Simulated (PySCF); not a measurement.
A species of formula C5H10ClNSi has this rotational fingerprint, computed with PBE0/pcSseg-1 in PySCF (dipole) on a GFN2-xTB geometry, gas phase:

* Rotational constants: A = 1376, B = 934.4, C = 584.4 MHz
* Dipole components: |μa| = 2.03 D, |μb| = 1.61 D, |μc| = 0.66 D
* Inertial defect: -43.20 u·Å²
* κ: -0.12

Task: Which structure is it? (One computed conformer of each.)
A. `[CH2:1]=[CH:2][CH2:3][Si@H:4]([Cl:5])/[N:6]=[CH:7]\[CH3:8]` with C1–C2–C3–Si4 109°, C2–C3–Si4–Cl5 -178°, C3–Si4–N6–C7 -113°
B. `[CH3:1][CH2:2][Si@@H:3]([C:4]#[N:5])[CH2:6][CH2:7][Cl:8]` with C1–C2–Si3–C4 -49°, C2–Si3–C6–C7 -169°, Si3–C6–C7–Cl8 -58°
C. `[H]/[N:6]=[C:5](\[C:2](=[CH2:1])[SiH2:3][Cl:4])[CH2:7][CH3:8]` with C1–C2–Si3–Cl4 -4°, C1–C2–C5–N6 -118°, C2–C5–C7–C8 63°
D. `[CH3:1][CH2:2][CH2:3][Si@@H:4]([Cl:5])[CH2:6][C:7]#[N:8]` with C1–C2–C3–Si4 180°, C2–C3–Si4–Cl5 64°, C3–Si4–C6–C7 61°

Result: D. It is CCC[Si@@H](Cl)CC#N, an asymmetric top, point group C1. The candidates at the same level (rigid rotor, commonest isotopes):

```csv
SMILES,A (MHz),B (MHz),C (MHz),μa (D),μb (D),μc (D),Δ (u·Å²),point group,rotor
[H]/N=C(/CC)C(=C)[SiH2]Cl,2538,737.8,717.1,0.00,1.03,0.54,-179.36,C1,near-prolate asymmetric top
C=CC[Si@H](Cl)/N=C\C,1307,1107,658.2,1.42,2.90,0.71,-75.19,C1,asymmetric top
CCC[Si@@H](Cl)CC#N,1376,934.4,584.4,2.03,1.61,0.66,-43.20,C1,asymmetric top
CC[Si@@H](C#N)CCCl,2099,788.3,673.1,1.11,4.10,0.90,-131.01,C1,asymmetric top
```

`C=CC[Si@H](Cl)/N=C\C` has B 18 % too high; `CC[Si@@H](C#N)CCCl` has A 53 % too high; `[H]/N=C(/CC)C(=C)[SiH2]Cl` has A 84 % too high. No structure here is proved a minimum.

Time and hardware: 4 timed runs behind this (PBE0/pcSseg-1 NMR shielding; inputs of 18 atoms) took 23 to 78 s of wall time each, on one thread of AMD EPYC 9R45 or Arm Neoverse N1. The hosts were shared, so the times are rough.
